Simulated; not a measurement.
Input (wB97X/def2-TZVPD):

Input:
```yaml
crystal:
  periodic: [false, false, false]
  atoms:
    - {symbol: Li, position_ang: [-0.00000000, -0.00000000, -1.30825955]}
    - {symbol: O, position_ang: [0.00000000, 0.00000000, 0.33020357]}
    - {symbol: H, position_ang: [0.00000000, 0.00000000, 1.28315010]}
basis:
  gaussian:
    orbitals: def2-TZVPD
hamiltonian:
  xc: {name: wB97X}
```

End of the output:

```
integrals: 0.02 GiB planned
400 factors; their error is unknown
integrals: 0.05 GiB planned
173 factors; integrals over basis functions are off by at most 3.0e-5 eV
mean field: 0.16 GiB planned
mean field evaluation 1: about -2262.2047 eV, gradient 6.4e1 eV
mean field evaluation 2: about -2253.3241 eV, gradient 9.4e1 eV
mean field evaluation 4: about -2269.1746 eV, gradient 9.5e-1 eV
mean field evaluation 8: about -2269.1800 eV, gradient 1.5e-1 eV
mean field -2269.17998964 eV, -83.3908265137 hartree, gradient 5.4e-5 eV, S^2 0.000000; 0 other end points of the search recorded, 0 dependent functions left out
reference -2269.17995944 eV, -83.3908254041 hartree; 6, 6 occupied and 60, 60 virtual orbitals, 400 factors
Total energy: -2269.17995944 eV, -83.3908254041 hartree
```
